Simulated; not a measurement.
All-electron atom: O IV in [He] 2s1 2p1 3p1 (not the ground configuration). Method: scalar-relativistic Kohn-Sham, r2SCAN, spin-polarised, spherical densities, finite nucleus; open shells are filled with parallel spins first; meta-GGA in the generalised Kohn-Sham scheme; Fermi nuclear charge, rms radius 2.6991 fm; computed with a radial shooting solver on a logarithmic mesh with Libxc functionals.

Normalised radial functions P(r) = r R(r), r in bohr:

```
   r/bohr * 2p up, o 3p up (the largest magnitude, 1.05, reaches the edge; | marks zero, & curves that meet)
  0.01761                             &
  0.02204                             &
  0.02779                             &
  0.03477                             o*
  0.04384                             o*
  0.05485                             |&
  0.06917                             |o*
  0.08724                             |o *
   0.1091                             | o *
   0.1376                             |  o  *
   0.1722                             |   o    *
   0.2172                             |    o      *
   0.2717                             |      o       *
   0.3426                             |       o          *
   0.4321                             |        o             *
   0.5406                             |         o               *
   0.6817                             |        o                 *
   0.8529                             |    o                    *
    1.076                             o                    *
    1.346                       o     |               *
    1.697                o            |        *
     2.14            o                |   *
    2.677            o                | *
    3.377                o            *
    4.224                     o       *
    5.327                          o  *
    6.665                            o*
    8.405                             &
```

2p up: eigenvalue -79.138 eV, 0 radial nodes, <r> = 0.866 bohr, 90 % of the charge inside 1.40 bohr. 3p up: eigenvalue -25.874 eV, 1 radial node at r = 1.08 bohr, <r> = 2.60 bohr, 90 % of the charge inside 3.81 bohr.

The calculation behind this needed 0.09 s of wall time on one thread of Arm Neoverse V2. The host was shared with other jobs, which can slow a run.
